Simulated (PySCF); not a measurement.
**A single-point calculation**

Ra2OF2 (singlet). PySCF 2.14.0, RKS PBE0, Ra CRENBL with ECP78, O def2-SVP, F def2-SVP; non-relativistic Hamiltonian with scalar-relativistic core potentials where named; density fitting; no spin-orbit coupling. Purpose: singlet excitations, Tamm-Dancoff PBE0.

```python
mol = gto.M(atom='''
Ra     0.73541    -0.14370     2.33857
Ra     0.73541    -0.14370    -2.33857
O      1.05808    -0.20676     0.00000
F     -1.52307     0.29762     2.68633
F     -1.52307     0.29762    -2.68633''',
    basis={'Ra': 'CRENBL', 'O': 'def2-SVP', 'F': 'def2-SVP'},
    ecp={'Ra': 'CRENBL'},
    charge=0, spin=0)
mf = dft.RKS(mol, xc='PBE0')
mf.grids.atom_grid = (50, 194)
mf = mf.density_fit()  # fitting sets: Ra AutoAux, O def2-universal-JKFIT, F def2-universal-JKFIT
mf.conv_tol = 1e-08; mf.max_cycle = 55
mf.kernel(dm0)  # dm0: converged density of the relaxed state
td = mf.TDA(); td.nstates = 8; td.kernel()
```

Run from Python with OMP_NUM_THREADS=2; the lines above give its settings. Where DIIS fails, smearing, a level shift and second-order steps follow.
It took 37 s on 2 threads of Arm Neoverse V1, with other jobs on the host, from an already converged density.

Question: Where do the frontier levels lie, over both spins?

Answer: HOMO -5.17 eV, LUMO -1.34 eV. 

Question: What does the SCF print?

Answer: 
```
init E= -322.772322827733
cycle= 1 E= -322.77444880945  delta_E= -0.00213  |g|= 0.132  |ddm|= 1.49
cycle= 2 E= -322.754245680017  delta_E= 0.0202  |g|= 0.337  |ddm|= 1.08
cycle= 3 E= -322.777590741979  delta_E= -0.0233  |g|= 0.0532  |ddm|= 0.817
cycle= 4 E= -322.778156322196  delta_E= -0.000566  |g|= 0.0031  |ddm|= 0.079
cycle= 5 E= -322.778158734044  delta_E= -2.41e-06  |g|= 0.000629  |ddm|= 0.0139
cycle= 6 E= -322.778158854299  delta_E= -1.2e-07  |g|= 0.000145  |ddm|= 0.00136
cycle= 7 E= -322.778158861697  delta_E= -7.4e-09  |g|= 3.12e-05  |ddm|= 0.000855
Extra cycle  E= -322.778158861168  delta_E= 5.29e-10  |g|= 7.02e-05  |ddm|= 0.000145
converged SCF energy = -322.778158861168
```

Question: What are the Mulliken charges and spins?

Answer: 
```
atom  charge (e)  spin (e)
 Ra1       1.045     0.000
 Ra2       1.045     0.000
  O3      -0.936     0.000
  F4      -0.577     0.000
  F5      -0.577     0.000
```

Question: Which singlet excitations follow (Tamm-Dancoff, 8 states)?

Answer: 
```json
{"state": "1", "eV": "2.84", "oscillator strength": "0.0066"}
{"state": "2", "eV": "2.93", "oscillator strength": "0.0633"}
{"state": "3", "eV": "3.03", "oscillator strength": "0.0207"}
{"state": "4", "eV": "3.18", "oscillator strength": "0.0153"}
{"state": "5", "eV": "3.34", "oscillator strength": "0.0008"}
{"state": "6", "eV": "3.35", "oscillator strength": "0.0000"}
{"state": "7", "eV": "4.08", "oscillator strength": "0.0002"}
{"state": "8", "eV": "4.16", "oscillator strength": "0.0000"}
```
Functionals without range separation put charge-transfer states too low; the basis has no diffuse functions.

The geometry was relaxed with BP86 (Ra CRENBL with ECP78, O def2-SVP, F def2-SVP).
